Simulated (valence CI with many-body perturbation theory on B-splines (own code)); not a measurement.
Values are calculated unless marked as measured or tabulated.
# Ladder of approximations for Og XVI

Method: configuration interaction combined with many-body perturbation theory (CI+MBPT): three valence electrons over a frozen Dirac-Fock core [Rn] 5f14, radial functions for each j: 9 s, 9 p, 10 d, 8 f, 5 g, 3 h, 1 i, with the one-electron correlation potential Σ1 (screened to all orders), the two-electron term Σ2, the three-electron term Σ3, Breit, model QED; selected single and double excitations, second order for the rest (own B-spline code, finite nucleus).

No measured levels were compared; by estimate terms of the open shell hold to 2 to 4 % of their energy, and close levels can change places. Core correlation moves these levels by up to 12000 cm⁻¹, and in measured spectra 5 to 20 % of such shifts remained as error; rates that hang on mixing are uncertain with them. The list stops below the first excitations out of the core. The start configuration was taken from a lighter ion of the sequence.

Each rung adds one term. CI alone is the Dirac-Coulomb CI over the frozen core; QED comes last and gives the full result, which names the levels. Energies are above (6d3/2^3) J=3/2 on the same rung, in cm⁻¹.

Levels are named by their leading jj configuration (3d3/2^4 stands for four electrons in 3d with j = 3/2), which in mixed levels can hold well under half, so a name can repeat and another be missing. Letters in brackets count levels of one name in rising energy.

```
                    Level  CI alone
(6d3/2^2 6d5/2) J=5/2 [a]     62808
    (6d3/2^2 6d5/2) J=3/2     69534
    (6d3/2^2 6d5/2) J=7/2     75572
    (6d3/2^2 6d5/2) J=1/2     75724
    (6d3/2^2 6d5/2) J=9/2     76439
(6d3/2^2 6d5/2) J=5/2 [b]    103206
(6d3/2 6d5/2^2) J=7/2 [a]    136547
    (6d3/2 6d5/2^2) J=9/2    142728
(6d3/2 6d5/2^2) J=3/2 [a]    146764
    (6d3/2 6d5/2^2) J=1/2    148983
(6d3/2 6d5/2^2) J=5/2 [a]    153393
   (6d3/2 6d5/2^2) J=11/2    154882
(6d3/2 6d5/2^2) J=5/2 [b]    162402
(6d3/2 6d5/2^2) J=7/2 [b]    164157
(6d3/2 6d5/2^2) J=3/2 [b]    185033
          (6d5/2^3) J=9/2    215637
```

Task: What do these energies become with core correlation, Breit and QED?

Result: (6d3/2^2 6d5/2) J=5/2 [a] 65815 (+3007); (6d3/2^2 6d5/2) J=3/2 72363 (+2828); (6d3/2^2 6d5/2) J=7/2 78370 (+2797); (6d3/2^2 6d5/2) J=1/2 78480 (+2756); (6d3/2^2 6d5/2) J=9/2 79044 (+2605); (6d3/2^2 6d5/2) J=5/2 [b] 105645 (+2439); (6d3/2 6d5/2^2) J=7/2 [a] 142778 (+6231); (6d3/2 6d5/2^2) J=9/2 148721 (+5993); (6d3/2 6d5/2^2) J=3/2 [a] 153360 (+6596); (6d3/2 6d5/2^2) J=1/2 155560 (+6577); (6d3/2 6d5/2^2) J=5/2 [a] 158621 (+5228); (6d3/2 6d5/2^2) J=11/2 160327 (+5445); (6d3/2 6d5/2^2) J=5/2 [b] 168446 (+6045); (6d3/2 6d5/2^2) J=7/2 [b] 169580 (+5424); (6d3/2 6d5/2^2) J=3/2 [b] 192084 (+7051); (6d5/2^3) J=9/2 225254 (+9617).

Task: How does the ionisation energy move along the ladder, and which term matters most?

Result: CI alone 271.04, + Σ1 273.34, + Σ2 274.23, + Σ3 274.22, + Breit 274.04, + QED 274.09 eV. The largest step is Σ1, 2.29 eV.

The calculation behind this took 2 min of wall time on one thread of Arm Neoverse V1. The host was shared with other jobs, which can slow a run.
